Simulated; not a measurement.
Results of a calculation; reference values are marked as such.
Species: P10+. Configuration: [He] 2s2 3d1 (not the ground configuration). Level of theory: scalar-relativistic Kohn-Sham, PBEsol, spin-unpolarised, spherical densities, finite nucleus; Fermi nuclear charge, rms radius 3.1889 fm (a radial shooting solver on a logarithmic mesh with Libxc functionals).

Local quantities along the radius. ELF = 1/(1 + alpha^2) is the electron localisation function; alpha = (tau - tau_W)/tau_unif compares the Pauli kinetic energy density with that of the uniform gas. tau is taken from the large components.

| r (bohr) | ELF | alpha |
|---|---|---|
| 0.004173 | 1.000 | 6.437e-06 |
| 0.00463 | 1.000 | 7.756e-06 |
| 0.005179 | 1.000 | 9.533e-06 |
| 0.005793 | 1.000 | 0.00001178 |
| 0.006479 | 1.000 | 0.00001465 |
| 0.00719 | 1.000 | 0.00001802 |
| 0.008042 | 1.000 | 0.00002266 |
| 0.008995 | 1.000 | 0.00002867 |
| 0.01006 | 1.000 | 0.00003649 |
| 0.01125 | 1.000 | 0.00004675 |
| 0.01249 | 1.000 | 0.00005921 |
| 0.01397 | 1.000 | 0.00007691 |
| 0.01562 | 1.000 | 0.0001007 |
| 0.01747 | 1.000 | 0.0001330 |
| 0.01939 | 1.000 | 0.0001735 |
| 0.02169 | 1.000 | 0.0002333 |
| 0.02426 | 1.000 | 0.0003173 |
| 0.02713 | 1.000 | 0.0004366 |
| 0.03035 | 1.000 | 0.0006088 |
| 0.03367 | 1.000 | 0.0008401 |
| 0.03766 | 1.000 | 0.001207 |
| 0.04212 | 1.000 | 0.001767 |
| 0.04712 | 1.000 | 0.002639 |
| 0.05228 | 1.000 | 0.003910 |
| 0.05848 | 1.000 | 0.006120 |
| 0.06541 | 1.000 | 0.009860 |
| 0.07316 | 1.000 | 0.01641 |
| 0.08183 | 0.999 | 0.02834 |
| 0.0908 | 0.998 | 0.04880 |
| 0.1016 | 0.992 | 0.09150 |
| 0.1136 | 0.969 | 0.1798 |
| 0.1271 | 0.880 | 0.3695 |
| 0.141 | 0.645 | 0.7421 |
| 0.1577 | 0.289 | 1.567 |
| 0.1764 | 0.097 | 3.043 |
| 0.1973 | 0.043 | 4.734 |
| 0.2207 | 0.037 | 5.072 |
| 0.2448 | 0.067 | 3.728 |
| 0.2739 | 0.198 | 2.012 |
| 0.3063 | 0.503 | 0.9933 |
| 0.3426 | 0.757 | 0.5672 |
| 0.3802 | 0.829 | 0.4539 |
| 0.4252 | 0.802 | 0.4965 |
| 0.4756 | 0.688 | 0.6731 |
| 0.532 | 0.494 | 1.012 |
| 0.595 | 0.287 | 1.577 |
| 0.6603 | 0.153 | 2.350 |
| 0.7385 | 0.080 | 3.390 |
| 0.826 | 0.048 | 4.430 |
| 0.9239 | 0.035 | 5.252 |
| 1.025 | 0.028 | 5.848 |
| 1.147 | 0.023 | 6.562 |
| 1.283 | 0.017 | 7.700 |
| 1.435 | 0.010 | 9.719 |
| 1.605 | 0.006 | 13.40 |
| 1.78 | 0.003 | 19.75 |
| 1.991 | 0.001 | 33.36 |
| 2.228 | 0.000 | 63.73 |
| 2.491 | 0.000 | 139.6 |
| 2.765 | 0.000 | 331.2 |
| 3.092 | 0.000 | 987.5 |

On this mesh the ELF has minima near r = 0.22 bohr, which separate the shells, and maxima near 0.38 (0.83).

Cost: the calculation behind this took 0.07 s on one thread (processor not recorded).
